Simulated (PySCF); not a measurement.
Compound: C₃H₆F₂GeSi.
Numbering: `[F:1][CH:2]([F:3])[SiH2:4][C:5]#[C:6][GeH3:7]` (hydrogens: H8 on C2; H9, H10 on Si4; H11, H12, H13 on Ge7)

Cartesian coordinates in Å at the PBE0-D3(BJ)/def2-SVP level; atoms count from 1:
```xyz
13
C3H6F2GeSi angstrom
F     -2.2778   -1.8044   -0.2293
C     -2.4386   -0.7788    0.6448
F     -3.7718   -0.5498    0.7889
Si    -1.6044    0.8067   -0.0525
C      0.2000    0.5199   -0.1355
C      1.4042    0.3040   -0.1673
Ge     3.2788   -0.0365   -0.2170
H     -2.0415   -1.1027    1.6253
H     -1.9013    1.9389    0.8696
H     -2.1640    1.0667   -1.4066
H      3.7483    0.0288   -1.6765
H      3.5312   -1.4330    0.3677
H      3.9892    1.0333    0.6238
```

Theory: TDDFT CAM-B3LYP/def2-SVPD, vertical, gas phase, core orbitals frozen in the response in PySCF 2.14.0, density-fitted response routines. The CAM-B3LYP/def2-SVPD calculation is non-relativistic and has no spin–orbit coupling, an omission that weighs most on germanium.

Ground-to-excited transition dipoles (e·a0, same axes as the geometry; the sign carries no meaning), for the states with f of 0.002 or more among the lowest 6:

| state | E (hartree) | μx | μy | μz |
| --- | --- | --- | --- | --- |
| S4 | 0.2759 | -0.648 | 0.019 | 0.121 |
| S5 | 0.2769 | 0.298 | 0.007 | -0.018 |
| S6 | 0.2798 | -1.809 | -0.043 | 0.288 |

(1) Work out the oscillator strengths.

(2) What angle do the transition dipoles of S5 and S6 make?

(3) What peak molar absorption coefficient would the strongest computed level give as a lone Gaussian band 0.4 eV wide at half height?

Results:

(1) f = (2/3) ΔE |μ|² with ΔE in hartree (27.2114 eV).

```
state  |μ|² (au)  |μ| (D)      f
   S4      0.435     1.68  0.080
   S5      0.089     0.76  0.016
   S6      3.358     4.66  0.626
```

(2) |cos θ| = |μa·μb| / (|μa| |μb|) = 1.00, so θ ≈ 6° (taken between 0 and 90°, since the signs are arbitrary).

(3) ε(max) = 2.175×10⁸ f / FWHM, with the width in cm⁻¹. S6: 2.175×10⁸ × 0.6264 / 3226 ≈ 42000 L mol⁻¹ cm⁻¹.

One conformer stands for the species.

The TDDFT CAM-B3LYP/def2-SVPD run behind this (13 atoms in its input) took 2.3 min on one thread (processor not recorded).
